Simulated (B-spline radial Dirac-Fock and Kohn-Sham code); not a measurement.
# X-ray form factors of francium in several charge states

These are calculated numbers from an atomic code on a B-spline grid; the model is relativistic Hartree-Fock (Dirac-Fock) wave functions, averaged over the configuration.

Configurations: Fr⁴⁴⁺ [Kr] 4d7; Fr⁴⁵⁺ [Kr] 4d6; Fr⁴⁶⁺ [Kr] 4d5; Fr⁴⁷⁺ [Kr] 4d4. The first column is f₀ of Fr⁴⁴⁺, the others are differences from it.

```csv
s (Å⁻¹),Fr⁴⁴⁺,Δ Fr⁴⁵⁺,Δ Fr⁴⁶⁺,Δ Fr⁴⁷⁺
0,43.000,-1.000,-2.000,-3.000
0.05,42.955,-0.997,-1.994,-2.992
0.1,42.819,-0.989,-1.978,-2.967
0.15,42.594,-0.975,-1.951,-2.927
0.2,42.282,-0.956,-1.913,-2.871
0.25,41.887,-0.932,-1.865,-2.800
0.3,41.412,-0.903,-1.808,-2.716
0.35,40.863,-0.870,-1.743,-2.619
0.4,40.244,-0.833,-1.670,-2.511
0.45,39.561,-0.793,-1.591,-2.393
0.5,38.821,-0.750,-1.506,-2.267
0.6,37.198,-0.659,-1.324,-1.995
0.7,35.429,-0.562,-1.132,-1.710
0.8,33.572,-0.465,-0.940,-1.422
0.9,31.680,-0.372,-0.754,-1.144
1,29.803,-0.286,-0.581,-0.885
1.1,27.982,-0.208,-0.426,-0.653
1.2,26.250,-0.142,-0.292,-0.451
1.4,23.142,-0.043,-0.093,-0.150
1.6,20.568,+0.011,+0.018,+0.021
```
